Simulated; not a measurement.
Ni2+, configuration [Ar] 3d8 (the NIST ground configuration).

All-electron calculation, non-relativistic Kohn-Sham, Tao-Mo meta-GGA, spin-polarised, spherical densities, point nucleus; open shells are filled with parallel spins first; meta-GGA in the generalised Kohn-Sham scheme. Program: a radial shooting solver on a logarithmic mesh with Libxc functionals.

Energy parts (hartree):
part                       energy
total                 -1506.92599
kinetic                1505.89991
electron-nucleus      -3578.23604
Hartree                 627.58324
exchange-correlation    -62.17310

Orbitals (lengths in bohr, moments of r in powers of bohr; <r^-3> diverges for s and p1/2; r(90%) holds 90 % of the orbital's charge):
| orbital | occ. | eigenvalue (hartree) | r(90%) | <r> | <r^-3> |
|---|---|---|---|---|---|
| 1s up | 1 | -299.7154 | 0.0975 | 0.05478 | - |
| 1s down | 1 | -299.7152 | 0.0975 | 0.05478 | - |
| 2s up | 1 | -36.21439 | 0.383 | 0.2479 | - |
| 2s down | 1 | -36.18202 | 0.383 | 0.2477 | - |
| 2p up | 3 | -31.61751 | 0.354 | 0.2167 | 596.0 |
| 2p down | 3 | -31.58961 | 0.354 | 0.2165 | 597.0 |
| 3s up | 1 | -4.77054 | 1.12 | 0.7494 | - |
| 3s down | 1 | -4.68656 | 1.12 | 0.7509 | - |
| 3p up | 3 | -3.36917 | 1.21 | 0.7827 | 74.58 |
| 3p down | 3 | -3.28362 | 1.21 | 0.7853 | 73.84 |
| 3d up | 5 | -1.07490 | 1.65 | 0.9547 | 7.217 |
| 3d down | 3 | -0.99293 | 1.70 | 0.9785 | 7.011 |

The highest occupied level is 3d down at -27.019 eV. Virial ratio -V/T = 2.00068. Summed over all electrons, <r^2> = 15.84 bohr^2, which gives a Langevin (diamagnetic) susceptibility term of -12.5 x 10^-6 cm^3/mol. The spin density at the nucleus is -0.536 e/bohr^3 (1s -0.030, 2s -1.232, 3s 0.727), a Fermi contact field of -28.1 T. The electron density at the nucleus is 1.495e+04 e/bohr^3. Spin moment in Bohr magnetons: 2.

Run time: the calculation behind this took 0.13 s on one thread (processor not recorded).
